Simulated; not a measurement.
Reaction (redistribution): `C[BH][SnH2][GaH2]` + `CB(C)[SiH3]` → `CBB(C)[SiH3]` + `[CH3][SnH2][GaH2]`

Computed with an electronic-structure code on PBE0-D4/def2-TZVP structures; ΔE is electronic, products minus reactants. CBS: MP2 limit from def2 TZ/QZ plus the TZ coupled-cluster correction, frozen cores. Functionals use def2-TZVPP. Elements past krypton have def2 core potentials. For Ga, Sn outer-core shells are correlated without core-valence functions, which leaves a few kJ/mol of doubt a bond. Scalar relativity is left out up to krypton. One conformer a species, not always the lowest.

```json
{"level": "PBE", "ΔE (kJ/mol)": "20.8"}
{"level": "MP2/def2-QZVPP", "ΔE (kJ/mol)": "28.0"}
```

(1) What does CCSD(T)/CBS give? (Estimate.)

Largest T1 diagnostic among the species: 0.014.

Results:

(1) Computed: +26.0 kJ/mol. The listed levels differ from it by -5.2, 2.0 kJ/mol.

From PBE to PBE0 (25 % exact exchange), in def2-TZVPP and without D4, ΔE moves by +3.0 kJ/mol.

CCSD(T)/CBS has its own doubt, a few kJ/mol and more with outer-core shells, so smaller differences from it don't rank the levels.

Wall times of runs on species here: CCSD(T)/def2-TZVPP single point (4 runs), 17 s to 17 min each. They ran on 2 to 4 threads of various AMD EPYC and Arm Neoverse processors, plus one NVIDIA H100 GPU for one of the runs. Shared hosts and GPUs; development build.
